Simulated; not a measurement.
Reactions of FH6NO2Si2, SMILES `O[SiH2]N[SiH](O)F`.

Calculated with an electronic-structure code (gas phase, PBE0-D4/def2-TZVP geometries, no zero-point term in ΔE). CCSD(T)/CBS is the MP2 limit (def2-TZVPP, def2-QZVPP) plus CCSD(T) − MP2 in def2-TZVPP, frozen cores. This one scheme is used for every species. Functionals use def2-TZVPP. B3LYP here is the variant with VWN-RPA as its local correlation; programs differ in this. For Ge outer-core shells are correlated without core-valence functions, which leaves a few kJ/mol of doubt a bond. Scalar relativity is left out up to krypton. One conformer a species, not always the lowest. Close contacts that the SMILES don't draw, and that count in the energies: H···B 1.34 Å in `BB[SiH2]O`.

| reaction | HF/CBS(def2) (kcal/mol) | B3LYP-D4 (kcal/mol) | MP2/CBS(def2) (kcal/mol) | r2SCAN-D4 (kcal/mol) |
| --- | --- | --- | --- | --- |
| `O[SiH2]N[SiH](O)F` + CH₄ → `C[SiH](F)N[SiH2]O` + H₂O | 31.8 | 27.2 | 26.5 | 27.3 |
| `O[SiH2]N[SiH](O)F` + CH₃OH → `OC[SiH2]O` + `N[SiH](O)F` | 24.4 | 21.2 | 22.1 | 20.4 |
| `O[SiH2]N[SiH](O)F` + H₂O → `O[SiH2]N[SiH](O)O` + H–F | 13.2 | 9.5 | 9.1 | 9.4 |
| `O[SiH2]N[SiH](O)F` + H₂ → `O[SiH](F)N[SiH3]` + H₂O | 19.7 | 21.4 | 22.4 | 22.3 |
| `O[SiH2]N[SiH](O)F` → `N[SiH](O)F` + `O[SiH]` | 61.7 | 60.2 | 66.2 | 64.9 |
| `O[SiH2]N[SiH](O)F` + `[SiH3][NH][GeH3]` → `O[SiH](F)[NH][GeH3]` + `O[SiH2]N[SiH3]` | -0.2 | -0.6 | -0.5 | -0.6 |
| `O[SiH2]N[SiH](O)F` + `O[SiH]1C=C1` → `O[SiH2]O[SiH]1C=C1` + `N[SiH](O)F` | -14.9 | -12.2 | -11.7 | -11.8 |
| `O[SiH2]N[SiH](O)F` + `BB` → `BB[SiH2]O` + `N[SiH](O)F` | 39.0 | 19.8 | 13.4 | 12.3 |
| `O[SiH2]N[SiH](O)F` + `FBS` → `O[SiH2]SBF` + `N[SiH](O)F` | 4.6 | 2.8 | 1.4 | 1.5 |
| `O[SiH2]N[SiH](O)F` + HCl → `O[SiH2]N[SiH](O)Cl` + H–F | 17.3 | 12.6 | 10.4 | 12.2 |

Task: Give the CCSD(T)/CBS values in the same order. (Estimate.)

Result: the program gave: 26.3, 21.5, 9.5, 20.8, 62.0, -0.6, -11.8, 15.3, 2.3, 11.9 kcal/mol.

Largest T1 diagnostic: 0.016, for `O[SiH]`.

Wall-clock times of runs on species here (2 to 14 atoms): PBE0-D4/def2-TZVPP single point (23 runs), 0.05 to 14 s each on 2 to 4 threads, plus one NVIDIA H100 GPU for 4 of the runs; PBE0-D4/def2-TZVP relaxation (23 runs), 0.15 s to 2.2 min each on 2 to 4 threads, plus one NVIDIA H100 GPU for 5 of the runs. They ran on various AMD EPYC, Arm Neoverse and Intel Xeon processors (where recorded). Some hosts and some GPUs were shared, and the program was a development build.
